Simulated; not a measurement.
Isolated molecules relaxed with PBE0-D4/def2-TZVP; ΔE leaves out vibrations. CCSD(T)/CBS adds triple-zeta CCSD(T) − MP2 to the extrapolated MP2 energy (def2 sets, frozen cores). DFT in def2-TZVPP. B3LYP here is the variant with VWN-RPA as its local correlation; programs differ in this. For Ge outer-core shells are correlated without core-valence functions, which leaves a few kJ/mol of doubt a bond. Scalar relativity is left out up to krypton. One conformer a species, not always the lowest.

`BC1=C(C)S1` + `C=C[NH][GeH3]` → `BC(=C)[NH][GeH3]` + `CC1=CS1`  (formal exchange of groups at a B–C bond)

CCSD(T)/CBS gives +0.46 eV.

Problem. Another level gave +0.49 eV. Which?
A. PBE/def2-TZVPP
B. B3LYP/def2-TZVPP
C. ωB97M-V/def2-TZVPP
D. B2PLYP/def2-TZVPP

Solution. C. ωB97M-V 0.49, PBE 0.76, B2PLYP 0.63, B3LYP 0.69 eV.

Largest T1 diagnostic among the species: 0.018.

The D4 term adds −0.04 eV with B3LYP and −0.02 eV with PBE0; it sums over pairs of atoms, weighted by their polarisabilities, and B3LYP, whose exchange is more repulsive, gets the larger term. From PBE to PBE0 (25 % exact exchange), in def2-TZVPP and without D4, ΔE moves by −0.12 eV.

CCSD(T)/CBS has its own doubt, a few kJ/mol and more with outer-core shells, so smaller differences from it don't rank the levels.

Wall times of runs on species here (8 to 13 atoms): PBE0-D4/def2-TZVPP single point (4 runs), 2.1 to 5.5 s each on 2 to 4 threads, plus one NVIDIA H100 GPU for one of the runs; PBE0-D4/def2-TZVP vibrational analysis (3 runs), 80 s to 3.8 min each on 2 to 4 threads. They ran on various AMD EPYC and Arm Neoverse processors. The hosts and some GPUs were shared, so the times are rough. The program was a development build.
